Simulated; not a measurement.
Consider the ligand exchange at the Si–C bond: `S=C[SiH2][SeH]` + `N[SiH3]` → `[SiH3]N[SiH2][SeH]` + `C=S`.

Calculated with an electronic-structure code (gas phase, PBE0-D4/def2-TZVP geometries, no zero-point term in ΔE). CCSD(T)/CBS is the MP2 limit (def2-TZVPP, def2-QZVPP) plus CCSD(T) − MP2 in def2-TZVPP, frozen cores. This one scheme is used for every species. Functionals use def2-TZVPP. For Se outer-core shells are correlated without core-valence functions, which leaves a few kJ/mol of doubt a bond. Scalar relativity is left out up to krypton. Each species was taken in one conformer, which may not be the lowest.

| level | ΔE (kJ/mol) |
| --- | --- |
| B2PLYP | -63.9 |
| PBE0 | -58.5 |
| CCSD/def2-TZVPP | -68.8 |
| CCSD/CBS(def2) | -67.5 |

What does CCSD(T)/CBS give? (Estimate.)

The calculation gave: -66.0 kJ/mol. The listed levels differ from it by 2.1, 7.5, -2.8, -1.5 kJ/mol.

Largest T1 diagnostic among the species: 0.016.

The D4 term adds −4.0 kJ/mol with B3LYP and −2.3 kJ/mol with PBE0; it sums over pairs of atoms, weighted by their polarisabilities, and B3LYP, whose exchange is more repulsive, gets the larger term. In def2-TZVPP, CCSD(T) changes the Hartree–Fock value by +6.3 kJ/mol (the triples alone add +1.5 kJ/mol) and MP2 changes it by +7.2 kJ/mol.

B3LYP here is the variant with VWN-RPA as its local correlation; programs differ in this.

CCSD(T)/CBS has its own doubt, a few kJ/mol and more with outer-core shells, so smaller differences from it don't rank the levels.

Wall times of runs on species here (4 to 11 atoms): PBE0-D4/def2-TZVPP single point (4 runs), 0.6 to 4 s each on 2 to 4 threads; MP2/def2-QZVPP single point (2 runs), 21 to 27 s each on 4 threads; PBE0-D4/def2-TZVP relaxation (4 runs), 3.9 s to 2.6 min each on 2 to 4 threads; CCSD(T)/def2-TZVPP single point (4 runs), 1.8 s to 3.5 min each on 2 to 4 threads. They ran on Arm Neoverse V1 or Arm Neoverse V2. The hosts were shared with other jobs. The program was a development build.
